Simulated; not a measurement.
C$_{4}$H$_{7}$ClSi, SMILES `C=C1[SiH2]CC1Cl`, relaxed with RKS PBE0-D4/def2-TZVP in the Gaussian-basis code of the program from a PBE-D4/def2-SVP geometry. The force threshold is 0.005 eV/Å; the program also tests the step.

Total charge 0; spin multiplicity 1.

Start:

```xyz
13

C    -1.351   -1.165   -1.113
C    -0.376   -0.400   -0.601
Si    1.446   -0.504   -0.086
C     0.715    0.804    1.116
C    -0.486    0.924    0.147
Cl   -2.098    1.273    0.915
H    -2.407   -0.844   -1.050
H    -1.139   -2.137   -1.586
H     2.430    0.036   -1.089
H     1.968   -1.795    0.483
H     1.228    1.749    1.374
H     0.397    0.292    2.047
H    -0.328    1.768   -0.559
```

| step | energy (eV) | largest force (eV/Å) | largest move (Å) |
| --- | --- | --- | --- |
| 1 | -24651.0702 | 0.578 | 0.000 |
| 2 | -24651.1277 | 0.188 | 0.029 |
| 3 | -24651.1319 | 0.158 | 0.019 |
| 4 | -24651.1338 | 0.117 | 0.022 |
| 5 | -24651.1347 | 0.046 | 0.007 |
| 6 | -24651.1347 | 0.028 | 0.001 |
| 7 | -24651.1348 | 0.004 | 0.003 |

End:

```xyz
13

C    -1.336   -1.152   -1.102
C    -0.374   -0.401   -0.594
Si    1.426   -0.496   -0.082
C     0.710    0.794    1.109
C    -0.485    0.916    0.148
Cl   -2.069    1.263    0.908
H    -2.377   -0.843   -1.052
H    -1.125   -2.108   -1.567
H     2.397    0.033   -1.077
H     1.943   -1.773    0.476
H     1.213    1.727    1.353
H     0.399    0.296    2.031
H    -0.322    1.744   -0.548
```

Run time 19 s (2 threads of an AMD EPYC 7R13 on a shared host and a share of an NVIDIA H100 80 GB); peak host memory 0.88 GiB.
